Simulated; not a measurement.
Species: the seaborgium ion Sg3+. Configuration: [Rn] 5f13 6d3 7s1 (not the ground configuration). Calculated with a radial shooting solver on a logarithmic mesh with Libxc functionals: Dirac Kohn-Sham, PBEsol, spin-unpolarised, spherical densities, point nucleus; open shells are shared between the two j in proportion to 2j + 1.

Unscreened Slater integrals over Kohn-Sham orbitals (cm^-1). Large and small components are both included.

F0(6d5/2,6d5/2): 102500
F2(6d5/2,6d5/2): 55249
F4(6d5/2,6d5/2): 37149
F0(6d5/2,7s1/2): 87911
G2(6d5/2,7s1/2): 33221
F0(6d5/2,6d3/2): 105050
F2(6d5/2,6d3/2): 56448
G2(6d5/2,6d3/2): 56231
G4(6d5/2,6d3/2): 37827
F0(6d5/2,5f7/2): 127140
F2(6d5/2,5f7/2): 38549
F4(6d5/2,5f7/2): 19429
G1(6d5/2,5f7/2): 15088
G3(6d5/2,5f7/2): 12921
G5(6d5/2,5f7/2): 10227
F0(7s1/2,7s1/2): 79876
F0(7s1/2,6d3/2): 89236
G2(7s1/2,6d3/2): 30261
F0(7s1/2,5f7/2): 100720
G3(7s1/2,5f7/2): 5431.5
F0(6d3/2,6d3/2): 107860
F2(6d3/2,6d3/2): 58069
F0(6d3/2,5f7/2): 133000
F2(6d3/2,5f7/2): 42595
G3(6d3/2,5f7/2): 15333
G5(6d3/2,5f7/2): 12022
F0(5f7/2,5f7/2): 231780
F2(5f7/2,5f7/2): 117070
F4(5f7/2,5f7/2): 77449
F6(5f7/2,5f7/2): 57293

Time and hardware: the run behind this took 0.34 s (wall time) on one thread (processor not recorded).
